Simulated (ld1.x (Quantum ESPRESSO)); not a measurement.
**Building the PAW potential for Bk (Z = 97) (LDA (PZ), fully relativistic).**

- Element: berkelium
- Generator: ld1.x (Quantum ESPRESSO) 7.5
- Type: PAW
- Functional: LDA (PZ)
- Relativity: fully relativistic
- Frozen core: [Xe] 4f14 5d10
- Valence charge: 19
- Reference configuration: 5f9 6s2 6p6 6d0 7s2 7p0
- Partial waves: 6s (bound): rcut 1.80, rcutus 1.90 bohr; 7s (bound): rcut 1.80, rcutus 1.90 bohr; 6p (bound): rcut 2.90, rcutus 3.50 bohr; 7p (bound, empty): rcut 2.90, rcutus 3.50 bohr; 6d (bound, empty): rcut 2.60, rcutus 2.75 bohr; 6d channel at 1.45 Ry: rcut 2.60, rcutus 2.75 bohr; 5f (bound): rcut 1.50, rcutus 1.85 bohr; 5f channel at 0.1 Ry: rcut 1.50, rcutus 1.85 bohr
- Local potential: all-electron potential smoothed inside 2.55 bohr (lloc = -1)
- Core correction: Bessel-smoothed model core inside 1.05 bohr
- Augmentation charge: GAUSS, radius 1.70 bohr

Open shells are filled in proportion to 2j + 1 (rel_dist='average').

Poles of the logarithmic derivatives, all-electron (AE) and pseudo (PS). s: poles at -4.0, 0.6 (AE) and -4.0, 0.6 (PS) Ry. p1/2: poles at -2.4, 1.3 (AE) and -2.4, 1.2, 4.9 (PS) Ry. p3/2: poles at -1.5, 1.9 (AE) and -1.5, -0.9, 1.4 (PS) Ry. d3/2: poles at 0.3, 3.5 (AE) and 0.3, 3.5 (PS) Ry. d5/2: poles at 0.4, 3.6 (AE) and 0.4, 2.8, 3.6 (PS) Ry. f5/2: poles at -0.3, 2.3 (AE) and -0.3, 2.3 (PS) Ry. f7/2: poles at -0.2, 2.3 (AE) and -0.2, 2.4 (PS) Ry. Test radius 3.79 bohr.

- Configuration tests: test run stopped at test 5 of 7 (negative rho), 1 before it not solved; not counted: 5f8 6s2 6p6 6d0 7s0 7p0 (solver errors, printed error -2401 eV)

The ghost test of this file was not conclusive.

Run time: the run behind this took 11 s of wall time on one thread (processor not recorded).
